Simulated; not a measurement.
The numbers below are computed, except where a source is named.
All-electron atom: Am+ in [Rn] 5f7 7s0.5 7p0.5 (fractional occupations, a model configuration).

Level of theory: non-relativistic Kohn-Sham, PBEsol, spin-unpolarised, spherical densities, point nucleus; relativity is left out, which matters for an element this heavy (a radial shooting solver on a logarithmic mesh with Libxc functionals).

Energy parts (eV):
| part | energy |
|---|---|
| total | -753603.33 |
| kinetic | 753442.76 |
| electron-nucleus | -1787653.05 |
| Hartree | 292943.22 |
| exchange-correlation | -12336.26 |

Orbitals (lengths in bohr, moments of r in powers of bohr; <r^-3> diverges for s and p1/2; r(max) is where P^2 peaks):
orbital,occ.,eigenvalue (eV),<r^2>,r(max),<r^-3>
1s,2,-107359.4,0.0003384,0.01057,-
2s,2,-18744.26,0.005183,0.05714,-
2p,6,-18156.73,0.003802,0.04419,31100
3s,2,-4774.126,0.03108,0.1541,-
3p,6,-4484.427,0.02830,0.1443,7088
3d,10,-3942.688,0.02134,0.1123,1295
4s,2,-1224.996,0.1382,0.3348,-
4p,6,-1089.751,0.1382,0.3311,1858
4d,10,-837.0370,0.1361,0.3181,312.9
4f,14,-485.5658,0.1256,0.2680,81.99
5s,2,-269.2869,0.5750,0.6825,-
5p,6,-215.8773,0.6246,0.7017,455.4
5d,10,-122.0179,0.7718,0.7493,64.22
5f,7,-15.4690,1.759,0.9104,8.551
6s,2,-42.0323,2.964,1.474,-
6p,6,-27.5734,3.813,1.621,67.03
7s,0.5,-7.8497,21.02,3.854,-
7p,0.5,-5.4145,30.93,4.726,6.290

The highest occupied level is 7p at -5.414 eV. The density falls to 0.001 e/bohr^3 at r = 4.70 bohr. The electron density at the nucleus is 6.192e+05 e/bohr^3. Virial ratio -V/T = 2.00021.

Timing: the calculation behind this took 0.16 s of wall time on one thread (processor not recorded).
